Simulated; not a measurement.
Neutral lanthanum, configuration [Xe] 5d1 6s2. Calculated with a radial shooting solver on a logarithmic mesh with Libxc functionals: scalar-relativistic Kohn-Sham, LDA (Slater exchange, Perdew-Wang correlation), spin-polarised, spherical densities, finite nucleus; open shells are filled with parallel spins first (spin-orbit coupling, left out, can overturn this in heavy ions); Fermi nuclear charge, rms radius 4.855 fm.

Local quantities along the radius. ELF = 1/(1 + alpha^2) is the electron localisation function; alpha = (tau - tau_W)/tau_unif compares the Pauli kinetic energy density with that of the uniform gas (summed over spins). tau is taken from the large components.

```
   r/bohr * ELF (the largest magnitude, 0.999, reaches the edge; | marks zero)
 0.000883 |                                                      *
 0.001197 |                                                      *
 0.001635 |                                                      *
 0.002216 |                                                      *
 0.003027 |                                                      *
 0.004102 |                                                      *
 0.005604 |                                                      *
 0.007595 |                                                      *
  0.01038 |                                                     *
  0.01406 |                                                    *
  0.01921 |                                               *
  0.02604 |                              *
  0.03557 |                 *
  0.04821 |                       *
  0.06586 |                                      *
  0.08926 |                                      *
   0.1219 |                     *
   0.1653 |                     *
   0.2258 |                                       *
    0.306 |                                   *
    0.418 |          *
   0.5665 |                                   *
   0.7678 |                                      *
    1.049 |                *
    1.422 |                           *
    1.942 |                                      *
    2.632 |              *
    3.596 |             *
    4.873 |                                     *
    6.658 |                                        *
    9.023 |                 *
    12.33 |*
```

On this mesh the ELF has minima near r = 0.036, 0.14, 0.42, 1.2, 3.1 bohr, which separate the shells, and maxima near 0.077 (0.75), 0.26 (0.76), 0.66 (0.76), 1.7 (0.71), 5.7 (0.77).

Timing: the calculation behind this took 0.21 s on one thread of Arm Neoverse V2. The host was shared with other jobs, which can slow a run.
